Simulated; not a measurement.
Computed with an electronic-structure code on PBE0-D4/def2-TZVP structures; ΔE is electronic, products minus reactants. CCSD(T)/CBS adds triple-zeta CCSD(T) − MP2 to the extrapolated MP2 energy (def2 sets, frozen cores). DFT in def2-TZVPP. HSE06 is defined as in plane-wave codes. For Br outer-core shells are correlated without core-valence functions, which leaves a few kJ/mol of doubt a bond. Scalar relativity is left out up to krypton. Each species was taken in one conformer, which may not be the lowest. Close contacts that the SMILES don't draw, and that count in the energies: Br···B 2.32 Å in `BCBr`.

Reaction (substitution at a C–C bond): `BCCCO` + HBr → `BCBr` + ethanol

```csv
level,ΔE (kJ/mol),difference from CCSD(T)/CBS
PBE-D4,-14.9,-8.4
BLYP-D4,-11.5,-5.0
B97M-V,-1.9,4.6
HSE06-D4,-9.5,-3.0
BHLYP-D4,-1.0,5.5
r2SCAN,-11.2,-4.7
r2SCAN0,-7.8,-1.3
BHLYP,-2.1,4.4
LC-ωPBE,0.2,6.7
MP2/def2-TZVPP,-9.7,-3.2
SCS-MP2/def2-TZVPP,-7.5,-1.0
CCSD/def2-TZVPP,-2.2,4.3
CCSD(T)/def2-TZVPP,-6.4,0.1
MP2/def2-QZVPP,-9.6,-3.1
MP2/CBS(def2),-9.8,-3.3
CCSD/CBS(def2),-2.3,4.2
CCSD(T)/CBS,-6.5,0
```

What do rigid-rotor, harmonic-oscillator terms from PBE0-D4/def2-TZVP frequencies (298.15 K, 1 bar) make of the CCSD(T)/CBS value? (Estimate.)

The program gave: ΔZPE = +11.7 kJ/mol, ΔH = +2.1 kJ/mol, ΔS = 15 J/(mol·K), ΔG = -2.5 kJ/mol.

Largest T1 diagnostic among the species: 0.010.

Leaving LDA and LC-ωPBE aside and taking each functional with its dispersion term where it has one, the values, not all of them listed here, spread over 16.2 kJ/mol, from PBE-D4 to CAM-B3LYP-D4. LDA lies +9.3 kJ/mol from PBE without D4. At CCSD(T), def2-SVP lies +21.0 kJ/mol from the extrapolated value and def2-TZVPP +0.1 kJ/mol.

CCSD(T)/CBS has its own doubt, a few kJ/mol and more with outer-core shells, so smaller differences from it don't rank the levels.

Wall-clock times of runs on species here (2 to 14 atoms): LC-wPBE/def2-TZVPP single point (3 runs), 0.55 to 1.5 s each; PBE0-D4/def2-TZVPP single point (4 runs), 0.5 to 2.2 s each; CCSD(T)/def2-SVP single point (4 runs), 0.45 to 2.5 s each; B97M-V/def2-TZVPP single point (4 runs), 1.4 to 5.5 s each; PBE0-D4/def2-TZVP relaxation (4 runs), 2.5 to 56 s each; PBE0-D4/def2-TZVP vibrational analysis (4 runs), 3.5 s to 1.7 min each. They ran on 2 to 4 threads of various AMD EPYC and Intel Xeon processors (where recorded). Some hosts were shared, so the times are rough. The program was a development build.
